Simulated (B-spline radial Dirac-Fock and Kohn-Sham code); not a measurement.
## Electron momentum distribution of Pu⁴⁺: Compton profiles

System: the Pu⁴⁺ ion in the configuration [Rn] 5f2 6d2 (an excited configuration).

The computed values come from a radial B-spline solver: the impulse approximation on relativistic Hartree-Fock (Dirac-Fock) wave functions, averaged over the configuration. pz is in atomic units of momentum; subshell profiles are per electron, for a selection of subshells; open shells are spread over both j values by their weights.

```csv
pz,J total,J 3p1/2,J 3d5/2,J 6p3/2,J 6d5/2
0,9.586,0.0329,0.0245,0.376,0.367
0.2,9.527,0.0329,0.0245,0.376,0.367
0.3,9.448,0.0329,0.0245,0.374,0.367
0.4,9.331,0.0329,0.0245,0.368,0.365
0.5,9.171,0.0329,0.0245,0.359,0.362
0.6,8.964,0.0329,0.0245,0.343,0.354
0.8,8.416,0.0329,0.0245,0.295,0.320
1,7.747,0.0329,0.0245,0.232,0.263
1.2,7.057,0.0329,0.0245,0.166,0.195
1.4,6.437,0.0329,0.0245,0.109,0.131
1.6,5.930,0.0329,0.0245,0.0682,0.0808
1.8,5.533,0.0329,0.0245,0.0429,0.0473
2,5.219,0.0329,0.0245,0.0300,0.0274
2.5,4.591,0.0328,0.0245,0.0233,0.0116
3,4.007,0.0327,0.0245,0.0220,0.0108
4,3.013,0.0325,0.0245,0.0101,0.00745
5,2.430,0.0319,0.0245,0.00333,0.00296
7,1.812,0.0298,0.0242,0.00227,0.000770
10,1.122,0.0241,0.0228,0.000639,0.000554
15,0.5553,0.0123,0.0174,0.000240,8.20e-05
20,0.3193,0.00464,0.0109,0.000117,5.51e-05
30,0.1295,0.00123,0.00305,1.73e-05,2.72e-05
40,0.06262,0.00115,0.000766,1.54e-05,7.54e-06
60,0.02067,0.000547,6.01e-05,5.08e-06,< 1e-6
100,0.004957,7.95e-05,1.21e-06,< 1e-6,< 1e-6
```

J(0) = 9.586. The 6p3/2 subshell gives the largest part, 16 %.

Mean momentum ⟨p⟩ by subshell (a.u.): 1s1/2 116, 2s1/2 41.2, 2p1/2 53.4, 2p3/2 42.4, 3s1/2 20.4, 3p1/2 24.2, 3p3/2 20.9, 3d3/2 25.1, 3d5/2 24.2, 4s1/2 10.9, 4p1/2 12.3, 4p3/2 10.9, 4d3/2 12.3, 4d5/2 11.9, 4f5/2 13.0, 4f7/2 12.8, 5s1/2 5.50, 5p1/2 5.93, 5p3/2 5.31, 5d3/2 5.43, 5d5/2 5.25, 5f5/2 4.42, 5f7/2 4.34, 6s1/2 2.50, 6p1/2 2.58, 6p3/2 2.27, 6d3/2 2.01, 6d5/2 1.94.
